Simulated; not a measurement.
Harmonic frequencies (cm⁻¹) at PBE0-D4/def2-TZVP from the program: 86, 119, 207, 276, 314, 384, 403, 520, 614, 706, 763, 845, 912, 966, 1584, 1776, 1793, 2128, 2194, 3593, 3689.

Each molecule was computed in one conformer, which needn't be the lowest.

Problem. Which molecule is it?
A. `OB(F)CF`
B. `CC(Cl)B(F)F`
C. `N[SiH2][InH2]`
D. `N#C[SiH2]N[SiH3]`

Solution. C.

Wall times of runs on species here: PBE0-D4/def2-TZVP vibrational analysis (4 runs), 46 s to 2.7 min each. They ran on 2 to 4 threads of AMD EPYC 9R45 or Arm Neoverse V1 (where recorded). Some shared hosts; development build.
